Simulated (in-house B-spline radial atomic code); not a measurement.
A radial electron density 4πr²n(r) was computed for an atom or ion in its tabulated ground configuration with an all-electron radial atomic-structure program (B-spline basis); method: Dirac-Hartree-Fock, average of configuration. Columns: r (bohr), 4πr²n(r) (electrons per bohr), bar.

```
0.000248    3.868 #
0.000293    4.966 #
0.000346    6.337 ##
0.000408    8.032 ##
0.000482    10.16 ###
0.000568    12.76 ###
0.000671    16.01 ####
0.000791    19.92 #####
0.000934    24.73 ######
  0.0011    30.42 ########
  0.0013    37.35 #########
 0.00153     45.3 ###########
 0.00181    54.81 ##############
 0.00214     65.6 #################
 0.00252    77.32 ###################
 0.00297    90.01 #######################
 0.00351    103.4 ##########################
 0.00414    116.6 #############################
 0.00489    128.7 ################################
 0.00577    138.8 ###################################
 0.00681    145.7 #####################################
 0.00803    148.6 #####################################
 0.00948    147.3 #####################################
  0.0112    142.2 ####################################
  0.0132    135.3 ##################################
  0.0156    129.4 #################################
  0.0184      128 ################################
  0.0217    133.5 ##################################
  0.0256    145.8 #####################################
  0.0302    161.5 #########################################
  0.0356    173.5 ############################################
   0.042    174.7 ############################################
  0.0496      162 #########################################
  0.0585    140.6 ###################################
  0.0691    121.9 ###############################
  0.0815    116.6 #############################
  0.0962    124.4 ###############################
   0.113      132 #################################
   0.134    123.3 ###############################
   0.158    94.39 ########################
   0.186    56.99 ##############
    0.22    25.42 ######
    0.26    8.158 ##
   0.306    1.861 
   0.362   0.2602 
   0.427   0.0226 
   0.503 0.001115
```

(1) Which atom or ion is it?
A. Am70+
B. Am69+
C. Cm70+
D. Pu70+

Results:

(1) A. The area under the curve, ∫4πr²n dr = ∫r·4πr²n d(ln r) on this logarithmic grid, is 25 electrons, which only this option has. The configuration is [Ar] 3d7.

Time and hardware: a run of the calculation behind this needed 0.84 s (wall time) on one thread (processor not recorded).
